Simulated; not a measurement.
Reactions of CH₆AlBO (`[CH3][AlH][BH]O`).

Gas-phase electronic energies from the program, PBE0-D4/def2-TZVP geometries. CCSD(T)/CBS adds triple-zeta CCSD(T) − MP2 to the extrapolated MP2 energy (def2 sets, frozen cores). This one scheme is used for every species. Functionals use def2-TZVPP. For Br, Ge outer-core shells are correlated without core-valence functions, which leaves a few kJ/mol of doubt a bond. Scalar relativity is left out up to krypton. Each species was taken in one conformer, which may not be the lowest.

| reaction | r2SCAN-D4 (eV) | B2PLYP (eV) | ωB97X-V (eV) | MP2/CBS(def2) (eV) | CCSD(T)/CBS(def2) (eV) |
| --- | --- | --- | --- | --- | --- |
| `[CH3][AlH][BH]O` + `CCO` → `CCOBO` + `[CH3][AlH2]` | -2.00 | -2.01 | -1.96 | -2.01 | -1.94 |
| `[CH3][AlH][BH]O` + `N[CH2][GeH3]` → `[CH3][AlH][CH2][GeH3]` + `NBO` | -2.87 | -2.82 | -2.72 | -2.94 | -2.79 |
| `[CH3][AlH][BH]O` + H₂ → `[CH3][AlH2]` + `BO` | -0.64 | -0.74 | -0.69 | -0.68 | -0.65 |
| `[CH3][AlH][BH]O` + `C=O` → `[CH3][AlH][CH]=O` + `BO` | -0.30 | -0.34 | -0.30 | -0.35 | -0.30 |
| `[CH3][AlH][BH]O` + `[SiH3]Br` → `C[SiH2]Br` + `O[BH][AlH2]` | -0.13 | -0.12 | -0.15 | -0.13 | -0.12 |
| `[CH3][AlH][BH]O` + `CS[SiH2]O` → `[CH3][AlH][OH]` + `CS[SiH2]BO` | -0.75 | -0.71 | -0.69 | -0.73 | -0.70 |
| `[CH3][AlH][BH]O` + `[SiH3]S` → `CS[SiH3]` + `O[BH][AlH2]` | 0.54 | 0.52 | 0.49 | 0.53 | 0.53 |
| `[CH3][AlH][BH]O` + HCl → `OBCl` + `[CH3][AlH2]` | -1.56 | -1.55 | -1.50 | -1.58 | -1.47 |
| `[CH3][AlH][BH]O` + `CC(=N)S` → `CC(=N)SBO` + `[CH3][AlH2]` | -1.24 | -1.19 | -1.16 | -1.27 | -1.16 |
| `[CH3][AlH][BH]O` + `C=[CH][AlH2]` → `C=[C]([AlH2])BO` + `[CH3][AlH2]` | -0.67 | -0.65 | -0.63 | -0.72 | -0.63 |

Largest T1 diagnostic: 0.015, for `C=O`.

Wall-clock times of runs on species here (2 to 13 atoms): PBE0-D4/def2-TZVPP single point (25 runs), 0.05 to 4.5 s each; wB97X-V/def2-TZVPP single point (25 runs), 0.15 to 12 s each; PBE0-D4/def2-TZVP relaxation (25 runs), 0.15 s to 4.4 min each; PBE0-D4/def2-TZVP vibrational analysis (21 runs), 0.15 s to 3 min each. They ran on 2 to 4 threads of various AMD EPYC, Arm Neoverse and Intel Xeon processors (where recorded). Some hosts were shared, so the times are rough. The program was a development build.
